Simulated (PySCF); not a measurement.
Species: C₆H₁₂BN₂P.
SMILES with atom numbers: `[CH2:1]=[C:2]([CH3:3])[CH2:4][N:5]([CH3:6])[B:7]([PH2:8])[C:9]#[N:10]` (hydrogens: H11, H12 on C1; H13, H14, H15 on C3; H16, H17 on C4; H18, H19, H20 on C6; H21, H22 on P8)

Method: PBE0-D3(BJ)/def2-SVP geometry optimisation, gas phase in PySCF; density fitting, grid level 1; the optimiser is geomeTRIC in internal coordinates, started from a GFN2-xTB structure.

Step 2: E = -19337.7666 eV
```
atom  x, y, z in Å  |  force x, y, z in eV/Å
C1      1.9699   -0.9756   -0.3416    0.017   0.028  -0.009
C2      1.6188   -0.2257    0.7064   -0.034  -0.018  -0.014
C3      2.5940    0.2568    1.7346    0.005  -0.010   0.023
C4      0.1828    0.1714    0.9735    0.035   0.044  -0.010
N5     -0.7145    0.0368   -0.1532   -0.046  -0.033  -0.030
C6     -0.5905    1.0956   -1.1374    0.027   0.020   0.025
B7     -1.5858   -1.0443   -0.2846    0.032  -0.001   0.025
P8     -1.6581   -2.4775    1.0189   -0.081  -0.003  -0.033
C9     -2.4500   -1.1668   -1.5668    0.002  -0.009   0.021
N10    -3.1203   -1.2898   -2.5066    0.013  -0.003  -0.004
H11     3.0090   -1.2777   -0.4938    0.000   0.007  -0.004
H12     1.2360   -1.3116   -1.0784   -0.003  -0.010   0.012
H13     2.6430    1.3592    1.7453   -0.004  -0.006  -0.003
H14     3.6046   -0.1308    1.5490   -0.001   0.000  -0.001
H15     2.2890   -0.0537    2.7486   -0.002  -0.005   0.001
H16    -0.1914   -0.4349    1.8155    0.020   0.026   0.008
H17     0.1603    1.2172    1.3320   -0.007   0.007  -0.018
H18     0.4504    1.1746   -1.4894   -0.002   0.000   0.002
H19    -0.8773    2.0655   -0.6970    0.000  -0.002  -0.001
H20    -1.2400    0.8973   -1.9982   -0.005  -0.008   0.001
H21    -2.1567   -1.6778    2.0941    0.025  -0.018  -0.004
H22    -2.9403   -2.9710    0.6418    0.009  -0.002   0.015
```

Step 3: E = -19337.7691 eV
```
atom  x, y, z in Å  |  force x, y, z in eV/Å
C1      1.9794   -0.9526   -0.3552   -0.011   0.042   0.015
C2      1.6220   -0.2163    0.7005    0.013   0.000   0.018
C3      2.5926    0.2503    1.7422   -0.029  -0.047  -0.004
C4      0.1868    0.1816    0.9679   -0.004  -0.083  -0.021
N5     -0.7146    0.0299   -0.1541    0.043   0.037   0.040
C6     -0.5855    1.0862   -1.1410   -0.059  -0.045  -0.030
B7     -1.5880   -1.0512   -0.2758   -0.012   0.020  -0.011
P8     -1.6875   -2.4928    1.0167    0.142   0.000  -0.074
C9     -2.4516   -1.1728   -1.5581   -0.005  -0.013  -0.031
N10    -3.1175   -1.2963   -2.5010    0.013  -0.001   0.012
H11     3.0187   -1.2532   -0.5048    0.019   0.002  -0.006
H12     1.2498   -1.2785   -1.0999   -0.013  -0.020   0.000
H13     2.6427    1.3513    1.7724   -0.005   0.022  -0.007
H14     3.6035   -0.1359    1.5573    0.011  -0.003  -0.005
H15     2.2791   -0.0778    2.7475    0.003  -0.004   0.019
H16    -0.1831   -0.4156    1.8169    0.010  -0.006   0.041
H17     0.1623    1.2299    1.3158   -0.005   0.040  -0.020
H18     0.4553    1.1620   -1.4928    0.007  -0.004   0.004
H19    -0.8714    2.0578   -0.7051   -0.007   0.005   0.010
H20    -1.2351    0.8838   -2.0006   -0.004   0.012  -0.021
H21    -2.1439   -1.6983    2.1052   -0.015   0.059   0.107
H22    -2.9808   -2.9542    0.6585   -0.093  -0.012  -0.036
```

Step 4: E = -19337.7722 eV
```
atom  x, y, z in Å  |  force x, y, z in eV/Å
C1      1.9839   -0.9402   -0.3606   -0.017   0.020   0.002
C2      1.6214   -0.2152    0.7008    0.024   0.004   0.023
C3      2.5864    0.2323    1.7559   -0.024  -0.024  -0.011
C4      0.1873    0.1876    0.9630   -0.009  -0.037  -0.047
N5     -0.7134    0.0349   -0.1600    0.007  -0.006   0.041
C6     -0.5955    1.0855   -1.1543   -0.012  -0.019   0.016
B7     -1.5856   -1.0471   -0.2762   -0.021  -0.008  -0.007
P8     -1.6782   -2.4888    1.0142    0.101  -0.014  -0.059
C9     -2.4498   -1.1759   -1.5574   -0.004  -0.017  -0.028
N10    -3.1136   -1.3057   -2.5010    0.007  -0.001   0.009
H11     3.0242   -1.2385   -0.5090    0.010  -0.008   0.002
H12     1.2565   -1.2624   -1.1095   -0.005  -0.001  -0.010
H13     2.6404    1.3328    1.8012    0.001   0.019   0.002
H14     3.5969   -0.1556    1.5722    0.007   0.001  -0.004
H15     2.2645   -0.1087    2.7545    0.003  -0.002   0.008
H16    -0.1832   -0.4049    1.8154   -0.010   0.006   0.021
H17     0.1638    1.2381    1.3054    0.009   0.029  -0.014
H18     0.4432    1.1649   -1.5109    0.010   0.003  -0.001
H19    -0.8850    2.0576   -0.7218   -0.002   0.010   0.003
H20    -1.2482    0.8754   -2.0101    0.004   0.006  -0.003
H21    -2.0973   -1.6973    2.1215   -0.010   0.042   0.074
H22    -2.9856   -2.9316    0.6790   -0.069  -0.003  -0.017
```

Q: Estimate the geometry and energy of step 5. (The exact step hangs on the optimiser's Hessian estimate; all steps are aligned on step 4, rigid shifts and turns removed.)

A: E = -19337.7764 eV, largest force 0.072 eV/Å
```
atom  x, y, z in Å  |  force x, y, z in eV/Å
C1      1.9836   -0.9114   -0.3773    0.012  -0.025  -0.010
C2      1.6133   -0.2123    0.6982    0.008   0.000   0.031
C3      2.5627    0.1914    1.7844    0.004   0.001  -0.021
C4      0.1826    0.2050    0.9464   -0.040  -0.001  -0.008
N5     -0.7169    0.0391   -0.1752   -0.006   0.052   0.002
C6     -0.6040    1.0867   -1.1732   -0.016   0.004   0.013
B7     -1.5875   -1.0441   -0.2841    0.028  -0.038   0.024
P8     -1.6487   -2.4845    1.0029   -0.055  -0.046  -0.003
C9     -2.4529   -1.1963   -1.5629    0.030   0.011   0.004
N10    -3.1107   -1.3456   -2.5075   -0.005   0.001   0.005
H11     3.0232   -1.2181   -0.5174   -0.009  -0.008   0.001
H12     1.2624   -1.2104   -1.1423    0.015   0.017  -0.004
H13     2.6249    1.2899    1.8671    0.004  -0.004   0.008
H14     3.5731   -0.1996    1.6042   -0.001   0.009   0.002
H15     2.2209   -0.1810    2.7656    0.004   0.005  -0.012
H16    -0.1929   -0.3654    1.8126   -0.020   0.032  -0.014
H17     0.1657    1.2647    1.2642    0.021  -0.011  -0.004
H18     0.4354    1.1714   -1.5271    0.000   0.008  -0.006
H19    -0.8999    2.0582   -0.7425    0.003   0.005  -0.011
H20    -1.2537    0.8725   -2.0305    0.006  -0.006   0.007
H21    -1.9514   -1.7015    2.1597   -0.001  -0.016  -0.038
H22    -2.9960   -2.8712    0.7471    0.017   0.011   0.033
```

The energy changes by -0.0042 eV. The first-order estimate −F·Δx gives -0.0063 eV and the mean of the old and new forces, exact on a quadratic surface, -0.0030 eV. The step makes an angle of 83° with the force vector and moves no atom by more than 0.151 Å.

What follows is the cost of the whole optimisation. Rough CPU time on one thread of a shared machine: about 12 min.

Timing: the PBE0-D3(BJ)/def2-SVP geometry optimisation behind this (22 atoms in its input) took 13 min of wall time on one thread (processor not recorded).
